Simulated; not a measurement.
`[CH3][Al]([CH3])[F]` + CH₃OH → `[CH3][Al]([CH3])[CH2]O` + H–F at 500 K and 1 bar (formal exchange of groups at the Al–F bond).

Gas-phase electronic energies from the program, PBE0-D4/def2-TZVP geometries. CCSD(T)/CBS is the MP2 limit (def2-TZVPP, def2-QZVPP) plus CCSD(T) − MP2 in def2-TZVPP, frozen cores. This one scheme is used for every species. Each species was taken in one conformer, which may not be the lowest.

```csv
species,CCSD(T)/CBS energy (Eh),H − E (kJ/mol),S (J/(mol·K))
`[CH3][Al]([CH3])[F]`,-421.62460,237.8,423.2
CH₃OH,-115.61712,157.0,265.4
`[CH3][Al]([CH3])[CH2]O`,-436.76167,352.7,488.4
H–F,-100.39570,39.4,188.7
```

H − E and S are ideal-gas, rigid-rotor, harmonic terms from PBE0-D4/def2-TZVP, for one conformer and one mirror image of each species. 1 Eh = 2625.50 kJ/mol, R = 8.31446 J/(mol·K).

Problem. By hand: ΔE, ΔH, ΔS and ΔG.

Solution. ΔE = (-436.76167) + (-100.39570) − (-421.62460) − (-115.61712) = 0.08435 Eh = 221.5 kJ/mol. Δ(H − E) = 352.7 + 39.4 − 237.8 − 157.0 = -2.7, so ΔH = 218.8 kJ/mol. ΔS = 488.4 + 188.7 − 423.2 − 265.4 = -11.5 J/(mol·K). ΔG = 218.8 − 500 × (-11.5)/1000 = 224.6 kJ/mol.

Problem. By hand: the equilibrium constant, and the temperature at which ΔG would vanish if ΔH and ΔS stayed fixed.

Solution. log₁₀ K = −ΔG/(RT ln 10) = -23.5. ΔH and −TΔS have one sign here, so there is no such temperature.

The number of gas molecules stays the same, so ΔS is small and ΔH decides. A doubt of 5 kJ/mol in ΔE shifts log₁₀ K by 0.5 here. Other conformers and mirror images would add mixing entropy, several J/(mol·K) or more a flexible species. Modes under 60 cm⁻¹, often nearly free rotors, make the harmonic entropy too high. These are equilibria of isolated gas molecules and say nothing of rates. Largest T1 diagnostic: 0.011 (customary marks: 0.02 for closed shells, 0.045 for open ones).

ΔS is within the doubt of such terms, so its sign, and with it that verdict, could turn.

Wall-clock times of runs on species here (2 to 14 atoms): PBE0-D4/def2-TZVPP single point (4 runs), 0.15 to 4.2 s each on 2 to 4 threads; MP2/def2-QZVPP single point (2 runs), 27 to 36 s each on 2 to 4 threads; CCSD(T)/def2-QZVPP single point (2 runs), 0.75 to 87 s each on 2 threads; PBE0-D4/def2-TZVP vibrational analysis (4 runs), 1.2 s to 4.5 min each on 2 to 4 threads. The processor was Intel Xeon Platinum 8259CL (where recorded). Some hosts were shared, so the times are rough. The program was a development build.
